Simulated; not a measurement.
Values are calculated unless marked as measured or tabulated.
Problem. The mean radii <r> (bohr) of the occupied orbitals of an atom or ion are listed with their occupations. Code: a radial shooting solver on a logarithmic mesh with Libxc functionals. Model: Dirac Kohn-Sham, LDA (Slater exchange, Perdew-Wang correlation), spin-unpolarised, spherical densities, finite nucleus; Fermi nuclear charge, rms radius of each element as measured or else 0.836 A^(1/3) + 0.57 fm.

orbital      occ.      <r>
1s1/2           2  0.01324
2s1/2           2  0.05473
2p1/2           2  0.04414
2p3/2           4  0.05464
3s1/2           2   0.1426
3p1/2           2   0.1337
3p3/2           4   0.1526
3d3/2           4   0.1314
3d5/2           6   0.1369
4s1/2           2   0.3094
4p1/2           2   0.3071
4p3/2           4   0.3443
4d3/2           4   0.3400
4d5/2           6   0.3510
4f5/2           6   0.3380
4f7/2           8   0.3433
5s1/2           2   0.6397
5p1/2           2   0.6632
5p3/2           4   0.7430
5d3/2           4   0.8263
5d5/2           6   0.8544
6s1/2           2    1.405
6p1/2           2    1.565
6p3/2           4    1.808
5f5/2     2.14286    1.309
5f7/2     2.85714    1.350
7s1/2           2    3.736
7p1/2    0.333333    4.814
7p3/2    0.666667    5.668

Name the element and its charge. Open shells, if any, are shared by 2j + 1.

Solution. Z = 94, plutonium, charge 0: Pu in [Rn] 5f5 7s2 7p1. The 1s radius gives Z: for a bare nucleus <r> = (2 gamma + 1)/(2Z) with gamma = sqrt(1 - (Z/c)^2), 0.01306 bohr for Z = 94, and screening makes it slightly larger (0.01324 here). The occupations add up to 94, and the charge is Z minus that.

The calculation behind this took 0.27 s of wall time on one thread (processor not recorded).
